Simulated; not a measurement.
input.yaml

```yaml
crystal:
  periodic: [false, false, false]
  atoms:
    - { symbol: Ga, position_ang: [0.0, 0.0, 0.0] }
    - { symbol: H, position_ang: [0.0, 0.0, 1.82] }
    - { symbol: O, position_ang: [1.5501, 0.0, -0.895] }
    - { symbol: H, position_ang: [1.85, -0.9519, -1.0499] }
    - { symbol: H, position_ang: [-1.3596, 0.0, -0.785] }
    - { symbol: F, position_ang: [0.0, 0.0, 3.04] }
magnetization:
  spin_polarized: true
  initial_magnetization: 1
basis:
  gaussian: { orbitals: def2-SVP }
hamiltonian:
  xc: pbe
relax:
  f_tol: 0.15
  max_steps: 25
  restrain:
    - { distance: [1, 5], at: 2.12, k: 30.0 }
    - { distance: [0, 1], at: 1.57, k: 30.0 }
```

Command:

```bash
$ dft run input.yaml --threads 2 --pin off --max-ram 3072MiB --backend cpu --events-out ev --progress --plain --runs-dir out
```

Hardware: 2 threads of Intel(R) Xeon(R) Platinum 8259CL CPU @ 2.50GHz (Skylake/Cascade Lake), with other jobs on the host.

Question: Roughly how long does this run take, and how much memory?

Answer: 34 s, with a peak of 0.2 GiB, for 19 ionic steps.
